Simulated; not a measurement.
Results of a calculation; reference values are marked as such.
Am XLV, configuration [Kr] 4d10 4f5.

Level of theory: non-relativistic Kohn-Sham, LDA (Slater exchange, Perdew-Wang correlation), spin-unpolarised, spherical densities, point nucleus; relativity is left out, which matters for an element this heavy (a radial shooting solver on a logarithmic mesh with Libxc functionals).

Energy parts (eV):
| part | energy |
|---|---|
| total | -721326.20 |
| kinetic | 721192.11 |
| electron-nucleus | -1611302.11 |
| Hartree | 178866.69 |
| exchange-correlation | -10082.89 |

Orbitals (lengths in bohr, moments of r in powers of bohr; r(90%) holds 90 % of the orbital's charge):
[
 {"orbital": "1s", "occ.": "2", "eigenvalue (eV)": "-109177.4", "<r^4>": "2.884e-07", "r(90%)": "0.0283", "<1/r>": "94.40"},
 {"orbital": "2s", "occ.": "2", "eigenvalue (eV)": "-20589.04", "<r^4>": "0.00004483", "r(90%)": "0.102", "<1/r>": "22.42"},
 {"orbital": "2p", "occ.": "6", "eigenvalue (eV)": "-20005.30", "<r^4>": "0.00002772", "r(90%)": "0.0903", "<1/r>": "22.47"},
 {"orbital": "3s", "occ.": "2", "eigenvalue (eV)": "-6582.602", "<r^4>": "0.001382", "r(90%)": "0.238", "<1/r>": "8.917"},
 {"orbital": "3p", "occ.": "6", "eigenvalue (eV)": "-6299.044", "<r^4>": "0.001191", "r(90%)": "0.231", "<1/r>": "8.883"},
 {"orbital": "3d", "occ.": "10", "eigenvalue (eV)": "-5770.176", "<r^4>": "0.0007500", "r(90%)": "0.206", "<1/r>": "8.824"},
 {"orbital": "4s", "occ.": "2", "eigenvalue (eV)": "-2851.117", "<r^4>": "0.02117", "r(90%)": "0.469", "<1/r>": "4.309"},
 {"orbital": "4p", "occ.": "6", "eigenvalue (eV)": "-2718.700", "<r^4>": "0.02087", "r(90%)": "0.468", "<1/r>": "4.254"},
 {"orbital": "4d", "occ.": "10", "eigenvalue (eV)": "-2475.692", "<r^4>": "0.01943", "r(90%)": "0.462", "<1/r>": "4.146"},
 {"orbital": "4f", "occ.": "5", "eigenvalue (eV)": "-2155.703", "<r^4>": "0.01457", "r(90%)": "0.434", "<1/r>": "3.975"}
]

The highest occupied level is 4f at -2155.7 eV. Summed over all electrons, <r^2> = 3.079 bohr^2, which gives a Langevin (diamagnetic) susceptibility term of -2.44 x 10^-6 cm^3/mol. The density falls to 0.001 e/bohr^3 at r = 0.93 bohr. Virial ratio -V/T = 2.00019. For comparison, the ionisation energy in NIST's Atomic Spectra Database is 2160 eV (theoretical). In exact Kohn-Sham theory the highest level is minus the ionisation energy; the functional's error, spin-orbit coupling or QED terms that a run lacks, the filling of open shells and the uncertainty of a tabulated value can all part the two.

Beside tabulated values, note that spin-unpolarised runs miss the spin-polarisation part of the exchange energy of open shells.

Run time: the run behind this took 0.08 s (wall time) on one thread (processor not recorded).
